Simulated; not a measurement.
Computed with an electronic-structure code on PBE0-D4/def2-TZVP structures; ΔE is electronic, products minus reactants. CBS: MP2 limit from def2 TZ/QZ plus the TZ coupled-cluster correction, frozen cores. This one scheme is used for every species. DFT in def2-TZVPP. Elements past krypton have def2 core potentials. For Mo outer-core shells are correlated without core-valence functions, which leaves a few kJ/mol of doubt a bond. Each species was taken in one conformer, which may not be the lowest.

Reaction (formal hydrolysis of a Mo–O bond): `C[O][Mo](=[S])(=[S])[Cl]` + H₂O → `[OH][Mo](=[S])(=[S])[Cl]` + CH₃OH

```tsv
level	ΔE (kJ/mol)	difference from CCSD(T)/CBS
PBE-D4	19.7	-4.2
r2SCANh-D4	19.0	-4.9
B2PLYP	20.1	-3.8
PBE	15.3	-8.6
r2SCAN	17.7	-6.2
r2SCANh	17.3	-6.6
BHLYP	14.3	-9.6
LC-ωPBE	13.4	-10.5
CCSD/def2-SVP	21.8	-2.1
MP2/def2-QZVPP	29.3	5.4
CCSD(T)/CBS	23.9	0
```

Question: What do rigid-rotor, harmonic-oscillator terms from PBE0-D4/def2-TZVP frequencies (298.15 K, 1 bar) make of the CCSD(T)/CBS value? (Best estimate.)

Answer: Computed: ΔZPE = +4.0 kJ/mol, ΔH = +24.2 kJ/mol, ΔS = 0 J/(mol·K), ΔG = +24.2 kJ/mol. Modes under 50 cm⁻¹ make the entropy rough.

Largest T1 diagnostic among the species: 0.024, so the coupled-cluster value is less sure than usual.

The D4 term adds +6.8 kJ/mol with B3LYP and +4.1 kJ/mol with PBE0; it sums over pairs of atoms, weighted by their polarisabilities, and B3LYP, whose exchange is more repulsive, gets the larger term. In def2-TZVPP, CCSD(T) changes the Hartree–Fock value by +10.5 kJ/mol (the triples alone add +3.4 kJ/mol) and MP2 changes it by +16.3 kJ/mol. Leaving LDA and LC-ωPBE aside and taking each functional with its dispersion term where it has one, the values, not all of them listed here, spread over 6.6 kJ/mol, from ωB97M-V to BLYP-D4. LDA lies +4.6 kJ/mol from PBE without D4.

CCSD(T)/CBS has its own doubt, a few kJ/mol and more with outer-core shells, so smaller differences from it don't rank the levels.

B3LYP here is the variant with VWN-RPA as its local correlation; programs differ in this.

Wall times of runs on species here (3 to 9 atoms): BLYP-D4/def2-TZVPP single point (4 runs), 0.2 to 1.9 s each on 2 to 4 threads; PBE0-D4/def2-TZVPP single point (4 runs), 0.2 to 3.6 s each on 2 to 4 threads; CCSD(T)/def2-SVP single point (4 runs), 0.15 to 8.5 s each on 2 to 4 threads; wB97M-V/def2-TZVPP single point (4 runs), 0.55 to 14 s each on 2 to 4 threads; CCSD(T)/def2-QZVPP single point (2 runs), 1.4 to 87 s each on 2 threads; CCSD(T)/def2-TZVPP single point (4 runs), 0.3 s to 3.4 min each on 2 to 4 threads. They ran on AMD EPYC 9R45 or Arm Neoverse V2 (where recorded). Some hosts were shared with other jobs. The program was a development build.
